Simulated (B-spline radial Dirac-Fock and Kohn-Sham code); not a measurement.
## X-ray scattering factor of Rf⁵⁹⁺

System: rutherfordium as Rf⁵⁹⁺, [Kr] 4d9 (predicted ground configuration).

These are calculated numbers from a radial B-spline solver; the model is Dirac-Fock densities. f₀ is the Fourier transform of the spherical electron density, S the Waller-Hartree incoherent function, and s = sin θ/λ. The electron scattering factor follows from the Mott-Bethe formula f_e = 0.023934 Å⁻¹·(Z − f₀)/s².

| s (Å⁻¹) | f₀ | S | f_e (Å) |
| --- | --- | --- | --- |
| 0 | 45.000 | 0.000 | – |
| 0.07 | 44.940 | 0.050 | 288.477 |
| 0.09 | 44.901 | 0.083 | 174.626 |
| 0.1 | 44.878 | 0.102 | 141.503 |
| 0.12 | 44.824 | 0.146 | 98.355 |
| 0.14 | 44.761 | 0.199 | 72.338 |
| 0.17 | 44.649 | 0.292 | 49.153 |
| 0.2 | 44.515 | 0.403 | 35.593 |
| 0.23 | 44.360 | 0.531 | 26.983 |
| 0.27 | 44.122 | 0.726 | 19.659 |
| 0.32 | 43.775 | 1.009 | 14.077 |
| 0.38 | 43.287 | 1.403 | 10.063 |
| 0.45 | 42.627 | 1.929 | 7.254 |
| 0.54 | 41.646 | 2.697 | 5.118 |
| 0.63 | 40.534 | 3.548 | 3.827 |
| 0.75 | 38.882 | 4.776 | 2.771 |
| 0.89 | 36.774 | 6.287 | 2.031 |
| 1.05 | 34.228 | 8.044 | 1.515 |
| 1.24 | 31.168 | 10.089 | 1.134 |
| 1.46 | 27.780 | 12.338 | 0.856 |
| 1.73 | 24.094 | 14.904 | 0.639 |
| 2.04 | 20.685 | 17.616 | 0.479 |
| 2.42 | 17.656 | 20.624 | 0.353 |

f₀ starts at the number of electrons, 45, and has fallen to half at s ≈ 1.87 Å⁻¹. The sum of ⟨r²⟩ over the electrons is 1.660 bohr². For an ion f_e diverges as s goes to zero, because of the net charge.
